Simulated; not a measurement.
A set of 12 reactions (ligand exchange), with CCSD(T)/CBS values in kJ/mol:

```tsv
reaction	ΔE
`O[SiH2][SiH](O)[SiH3]` + `[AsH3]` → `O[SiH2][AsH2]` + `O[SiH2][SiH3]`	-33.8
`[CH3][Ga]([NH2])[NH2]` + `CNC` → `C[N](C)[Ga]([NH2])[NH2]` + CH₄	-39.3
`C=C(C)[SeH]` + `OPO` → `OP(O)[SeH]` + `C=CC`	-62.2
`C=C[CH2][Al]([F])[Cl]` + `N=C=O` → `O=C=[N][Al]([F])[Cl]` + `C=CC`	-134.9
`[F][In]([F])[Br]` + NH₃ → `[NH2][In]([F])[F]` + HBr	110.9
`CC#C[O][GeH3]` + `O[SiH2]S` → `O[SiH2][S][GeH3]` + `CC#CO`	-11.9
`[SiH3][AlH][Br]` + `[OH][Sn][O][SiH3]` → `[SiH3][O][Sn][O][SiH3]` + `[AlH2][Br]`	-96.0
`[SiH3]C[SiH](Cl)Cl` + `CCB(O)O` → `CCB(O)O[SiH3]` + `C[SiH](Cl)Cl`	-84.6
`[F][In]([Cl])[Cl]` + `CNC` → `C[N](C)[In]([Cl])[Cl]` + H–F	23.3
`CC[N](CC)[Sn]([CH3])([CH3])[CH3]` + HBr → `[CH3][Sn]([CH3])([CH3])[Br]` + `CCNCC`	-131.4
`O[SiH2]O` + `CC(O)=S` → `CC(=S)O[SiH2]O` + H₂O	32.8
`N=C(O)[SiH2][SiH3]` + HI → `[SiH3][SiH2]I` + `N=CO`	-99.9
```

Computed with an electronic-structure code on PBE0-D4/def2-TZVP structures; ΔE is electronic, products minus reactants. CBS: MP2 limit from def2 TZ/QZ plus the TZ coupled-cluster correction, frozen cores. This one scheme is used for every species. Functionals use def2-TZVPP. B3LYP here is the variant with VWN-RPA as its local correlation; programs differ in this. def2 core potentials past Kr. For As, Br, Ga, Ge, I, In, Se, Sn outer-core shells are correlated without core-valence functions, which leaves a few kJ/mol of doubt a bond. Scalar relativity is left out up to krypton. Each species was taken in one conformer, which may not be the lowest.

Question: Give the mean, mean absolute and largest difference (level minus CCSD(T)/CBS, kJ/mol) for: PBE-D4, r2SCAN-D4, PBE0-D4, ωB97X-V, ωB97M-V, B2PLYP, PBE, r2SCAN, PBE0, B3LYP, HF/def2-TZVPP, SCS-MP2/def2-TZVPP, HF/def2-QZVPP, SCS-MP2/def2-QZVPP. (An estimate is asked.)

Answer: the program gave:
```csv
level,mean,mean absolute,largest
PBE-D4,6.9,10.1,28.6
r2SCAN-D4,3.2,6.9,18.3
PBE0-D4,4.0,8.0,18.6
ωB97X-V,3.4,4.8,18.6
ωB97M-V,2.5,4.6,15.8
B2PLYP,0.5,6.2,-17.3
PBE,7.1,12.6,33.4
r2SCAN,3.1,7.9,20.9
PBE0,4.2,10.5,-26.6
B3LYP,1.4,10.5,-31.4
HF/def2-TZVPP,-5.4,21.1,-55.8
SCS-MP2/def2-TZVPP,-0.9,5.4,-12.1
HF/def2-QZVPP,-5.7,21.7,-55.5
SCS-MP2/def2-QZVPP,-2.1,5.1,-13.2
```

The largest T1 diagnostic in the set is 0.018, for `N=C=O` (customary mark 0.02).

CCSD(T)/CBS is a level of theory with its own doubt, and the functionals carry their triple-zeta basis error, so these figures describe this set and don't rank the functionals.

Wall times of runs on species here (2 to 28 atoms): PBE-D4/def2-TZVPP single point (45 runs), 0.2 to 23 s each on 2 to 6 threads, plus one NVIDIA H100 GPU for 7 of the runs; B97M-V/def2-TZVPP single point (37 runs), 0.45 to 17 s each on 2 to 4 threads, plus one NVIDIA H100 GPU for 4 of the runs; MP2/def2-QZVPP single point (35 runs), 3.5 to 92 s each on 2 to 6 threads, plus one NVIDIA H100 GPU for 7 of the runs; PBE0-D4/def2-TZVP vibrational analysis (37 runs), 0.8 s to 4.5 min each on 2 to 4 threads, plus one NVIDIA H100 GPU for 4 of the runs. They ran on various AMD EPYC, Arm Neoverse and Intel Xeon processors (where recorded). Some hosts and some GPUs were shared with other jobs. The program was a development build.
